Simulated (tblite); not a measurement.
Record of a relaxation.

Species: C₆H₉GeNSi.
Bonds: N1–C2 (triple), C2–C3, C3–C4 (double), C4–Si5, C4–C6, C6–C7, C7–C8 (double), C8–Ge9, C3–Ge9. Hydrogens: H10, H11, H12 on Si5; H13, H14 on C6; H15 on C7; H16 on C8; H17, H18 on Ge9.

Computed with GFN2-xTB (tblite), gas phase: L-BFGS steps from a force-field or distance-geometry start until the largest atomic force falls under 0.01 eV/Å. 7 of its 36 geometries are shown.

Step 0: E = -650.2762 eV, largest atomic force 1.673 eV/Å
```
atom  x, y, z in Å  |  force x, y, z in eV/Å
N1      1.846    2.914   -1.074   -0.952  -0.921   0.178
C2      1.121    2.039   -0.847    0.351  -0.382   0.325
C3      0.249    0.932   -0.541    0.920   1.305  -0.498
C4      0.673   -0.247   -0.083   -0.285  -0.864   0.076
Si5     2.483   -0.588    0.234    0.912   0.040  -0.095
C6     -0.299   -1.404    0.158    0.158   0.015   0.559
C7     -1.515   -1.007    0.961   -0.471   0.287  -0.193
C8     -2.252    0.065    0.657   -0.313  -0.444   0.582
Ge9    -1.640    1.236   -0.724   -0.835   0.710  -0.626
H10     2.683   -1.969    0.690   -0.103   0.056  -0.022
H11     2.980    0.341    1.249   -0.056  -0.015   0.018
H12     3.226   -0.382   -1.022   -0.119  -0.046   0.139
H13    -0.639   -1.778   -0.818    0.062   0.118   0.103
H14     0.214   -2.249    0.672   -0.234   0.601  -0.351
H15    -1.831   -1.636    1.790    0.296  -0.079  -0.173
H16    -3.151    0.304    1.235    0.447  -0.153  -0.113
H17    -2.123    0.725   -2.102    0.128   0.343   0.397
H18    -2.033    2.709   -0.447    0.094  -0.569  -0.306
```

Step 6: E = -650.4466 eV, largest atomic force 0.232 eV/Å
```
atom  x, y, z in Å  |  force x, y, z in eV/Å
N1      1.805    2.889   -1.072   -0.001  -0.068   0.045
C2      1.148    1.982   -0.812   -0.141  -0.066  -0.020
C3      0.258    0.927   -0.548    0.171   0.051   0.020
C4      0.678   -0.265   -0.089   -0.063  -0.044   0.054
Si5     2.522   -0.583    0.230    0.012   0.029  -0.024
C6     -0.306   -1.380    0.172    0.060  -0.063  -0.011
C7     -1.536   -1.000    0.949    0.144  -0.082   0.067
C8     -2.267    0.066    0.659   -0.199   0.044   0.111
Ge9    -1.666    1.255   -0.740    0.099  -0.065   0.073
H10     2.673   -1.967    0.688   -0.015   0.013  -0.007
H11     2.979    0.347    1.259    0.004   0.001   0.010
H12     3.231   -0.384   -1.031    0.037  -0.004  -0.017
H13    -0.634   -1.760   -0.801   -0.040   0.041  -0.104
H14     0.205   -2.207    0.662    0.014  -0.019   0.116
H15    -1.800   -1.654    1.776    0.046   0.027  -0.112
H16    -3.140    0.294    1.253   -0.003   0.009   0.040
H17    -2.120    0.767   -2.081   -0.055   0.104  -0.110
H18    -2.038    2.678   -0.487   -0.068   0.092  -0.133
```

Step 12: E = -650.4612 eV, largest atomic force 0.072 eV/Å
```
atom  x, y, z in Å  |  force x, y, z in eV/Å
N1      1.804    2.877   -1.063    0.015  -0.003   0.004
C2      1.140    1.973   -0.811   -0.031  -0.049   0.035
C3      0.262    0.916   -0.540   -0.019   0.049  -0.018
C4      0.684   -0.275   -0.081   -0.039   0.054  -0.028
Si5     2.532   -0.579    0.226   -0.023  -0.002   0.002
C6     -0.303   -1.387    0.171    0.019   0.028   0.026
C7     -1.529   -0.997    0.951   -0.028  -0.023   0.002
C8     -2.278    0.063    0.673    0.004   0.019   0.006
Ge9    -1.666    1.252   -0.733    0.004  -0.025   0.015
H10     2.669   -1.962    0.685    0.018  -0.026   0.003
H11     2.981    0.347    1.262    0.018   0.010   0.001
H12     3.241   -0.384   -1.035    0.028   0.005  -0.008
H13    -0.635   -1.749   -0.810    0.032  -0.028   0.037
H14     0.203   -2.208    0.679   -0.035  -0.027  -0.043
H15    -1.786   -1.664    1.765   -0.011  -0.004   0.027
H16    -3.147    0.293    1.275    0.059  -0.031  -0.007
H17    -2.128    0.805   -2.094   -0.007   0.023  -0.013
H18    -2.052    2.685   -0.531   -0.005   0.030  -0.041
```

Step 18: E = -650.4632 eV, largest atomic force 0.025 eV/Å
```
atom  x, y, z in Å  |  force x, y, z in eV/Å
N1      1.808    2.872   -1.059    0.014   0.006   0.006
C2      1.137    1.973   -0.808    0.001  -0.010   0.009
C3      0.255    0.919   -0.540   -0.007  -0.004   0.007
C4      0.680   -0.271   -0.080    0.006  -0.007  -0.001
Si5     2.529   -0.578    0.224    0.005  -0.002   0.005
C6     -0.303   -1.386    0.174    0.001  -0.008  -0.005
C7     -1.530   -1.001    0.952   -0.013   0.007  -0.004
C8     -2.275    0.062    0.676   -0.004   0.017  -0.011
Ge9    -1.671    1.254   -0.733   -0.023   0.000  -0.010
H10     2.672   -1.964    0.684   -0.001   0.011  -0.009
H11     2.984    0.348    1.259    0.001  -0.004  -0.009
H12     3.248   -0.384   -1.033   -0.002   0.001   0.008
H13    -0.630   -1.753   -0.807   -0.007  -0.006  -0.010
H14     0.199   -2.214    0.676    0.019   0.004   0.004
H15    -1.788   -1.665    1.768    0.000  -0.001   0.010
H16    -3.140    0.288    1.282    0.009  -0.001   0.005
H17    -2.131    0.816   -2.099   -0.001  -0.005   0.010
H18    -2.055    2.692   -0.549    0.001   0.001  -0.005
```

Step 23: E = -650.4635 eV, largest atomic force 0.014 eV/Å
```
atom  x, y, z in Å  |  force x, y, z in eV/Å
N1      1.811    2.869   -1.055    0.004  -0.008   0.011
C2      1.137    1.971   -0.805    0.001   0.009   0.001
C3      0.253    0.919   -0.538   -0.001  -0.003  -0.002
C4      0.678   -0.272   -0.081   -0.001  -0.003  -0.002
Si5     2.528   -0.578    0.224   -0.002   0.004  -0.005
C6     -0.303   -1.388    0.173   -0.002   0.003  -0.003
C7     -1.531   -1.001    0.951    0.012  -0.001  -0.001
C8     -2.276    0.063    0.675    0.004  -0.010   0.006
Ge9    -1.673    1.254   -0.734    0.007   0.005   0.000
H10     2.673   -1.962    0.681   -0.002  -0.004   0.000
H11     2.986    0.348    1.258   -0.001   0.005   0.004
H12     3.249   -0.383   -1.031    0.000   0.004  -0.006
H13    -0.630   -1.756   -0.807    0.002  -0.003   0.006
H14     0.203   -2.213    0.676   -0.011   0.004   0.000
H15    -1.788   -1.663    1.769    0.003   0.005  -0.006
H16    -3.138    0.288    1.285   -0.006   0.009   0.002
H17    -2.133    0.815   -2.099   -0.004  -0.009  -0.003
H18    -2.055    2.693   -0.554   -0.001  -0.005  -0.002
```

Step 29: E = -650.4637 eV, largest atomic force 0.013 eV/Å
```
atom  x, y, z in Å  |  force x, y, z in eV/Å
N1      1.819    2.864   -1.042    0.000   0.008   0.008
C2      1.137    1.971   -0.799    0.009  -0.009  -0.002
C3      0.251    0.919   -0.539    0.006   0.006  -0.006
C4      0.678   -0.273   -0.084   -0.005   0.006  -0.001
Si5     2.528   -0.575    0.222   -0.002  -0.001  -0.003
C6     -0.303   -1.388    0.171   -0.001  -0.003   0.009
C7     -1.529   -0.999    0.950   -0.013   0.000   0.002
C8     -2.275    0.065    0.676    0.000   0.012   0.000
Ge9    -1.675    1.254   -0.737    0.003  -0.009   0.000
H10     2.671   -1.962    0.677    0.001   0.005  -0.001
H11     2.985    0.350    1.257   -0.007  -0.006  -0.005
H12     3.249   -0.379   -1.033   -0.003   0.002   0.001
H13    -0.631   -1.762   -0.807   -0.002   0.009  -0.003
H14     0.201   -2.212    0.677    0.007  -0.010   0.003
H15    -1.786   -1.660    1.769    0.002  -0.005   0.005
H16    -3.136    0.293    1.288    0.006  -0.005  -0.003
H17    -2.137    0.806   -2.098    0.001  -0.002   0.000
H18    -2.057    2.693   -0.559   -0.003   0.000  -0.004
```

Step 35: E = -650.4639 eV, largest atomic force 0.009 eV/Å
```
atom  x, y, z in Å  |  force x, y, z in eV/Å
N1      1.826    2.864   -1.028   -0.001   0.001   0.002
C2      1.141    1.970   -0.796   -0.004   0.001   0.001
C3      0.252    0.919   -0.543    0.001  -0.002   0.001
C4      0.676   -0.273   -0.086    0.007   0.000   0.000
Si5     2.526   -0.574    0.219    0.006  -0.004   0.003
C6     -0.304   -1.389    0.172    0.001   0.004  -0.002
C7     -1.530   -0.998    0.951    0.003   0.001   0.006
C8     -2.273    0.067    0.677   -0.001  -0.003  -0.002
Ge9    -1.675    1.252   -0.739   -0.003  -0.003   0.001
H10     2.671   -1.960    0.674    0.003  -0.005  -0.002
H11     2.982    0.350    1.255   -0.002   0.002   0.001
H12     3.247   -0.374   -1.036   -0.003   0.001  -0.002
H13    -0.632   -1.762   -0.807   -0.006   0.002  -0.001
H14     0.201   -2.212    0.679    0.001   0.005  -0.005
H15    -1.784   -1.659    1.771   -0.008   0.001   0.005
H16    -3.133    0.296    1.290    0.003   0.001  -0.001
H17    -2.139    0.799   -2.098    0.004  -0.001   0.001
H18    -2.060    2.691   -0.566   -0.002   0.001  -0.005
```

Question: Summarise the path.

Answer: The energy falls by 18.11 kJ/mol from step 0 to step 35; nine tenths of that is first reached at step 6. It rises by more than 0.2 meV at step 2. The largest force goes from 1.673 to 0.009 eV/Å. Among the bonds Ge9–H18 changes most, from 1.549 to 1.499 Å; the atoms move by 0.053 Å rms after alignment.

Question: Follow the three bonds and two angles with the largest change from start to end.

Answer: 
```
step  E above end (kJ/mol)  largest force (eV/Å)  Ge9–H18 (Å)  C2–C3 (Å)  C3–Ge9 (Å)  H17–Ge9–H18 (°)  C6–C7–H15 (°)
   0                 18.11                 1.673        1.549      1.443       1.922            113.2          119.1
   2                  9.92                 2.948        1.506      1.377       1.973            115.0          117.6
   3                  5.05                 0.449        1.502      1.400       1.972            114.8          117.8
   5                  2.30                 0.480        1.494      1.407       1.962            113.6          116.8
   6                  1.67                 0.232        1.492      1.405       1.961            112.8          116.1
   8                  0.86                 0.210        1.498      1.397       1.959            110.8          115.4
   9                  0.62                 0.133        1.501      1.396       1.960            110.1          115.3
  11                  0.35                 0.069        1.499      1.400       1.965            109.4          115.1
  12                  0.26                 0.072        1.498      1.401       1.966            109.1          115.0
  14                  0.12                 0.054        1.498      1.401       1.967            108.5          115.0
  15                  0.09                 0.030        1.499      1.400       1.966            108.2          115.1
  17                  0.07                 0.025        1.500      1.399       1.964            108.1          115.2
  18                  0.06                 0.025        1.500      1.400       1.964            108.1          115.3
  20                  0.05                 0.018        1.499      1.400       1.965            108.1          115.3
  21                  0.05                 0.014        1.500      1.400       1.965            108.1          115.3
  23                  0.04                 0.014        1.500      1.400       1.965            108.2          115.3
  24                  0.04                 0.015        1.500      1.400       1.965            108.2          115.3
  26                  0.03                 0.017        1.500      1.400       1.965            108.2          115.3
  27                  0.03                 0.017        1.499      1.400       1.965            108.2          115.3
  29                  0.02                 0.013        1.499      1.400       1.965            108.3          115.3
  30                  0.01                 0.013        1.499      1.400       1.965            108.3          115.2
  32                  0.01                 0.017        1.500      1.400       1.965            108.3          115.1
  33                  0.00                 0.017        1.500      1.400       1.965            108.3          115.1
  35                  0.00                 0.009        1.499      1.400       1.965            108.3          115.1
```

What follows is the cost of the whole relaxation. Time: 0.33 s wall. Hardware: one thread of an Arm Neoverse V1, on a shared host.
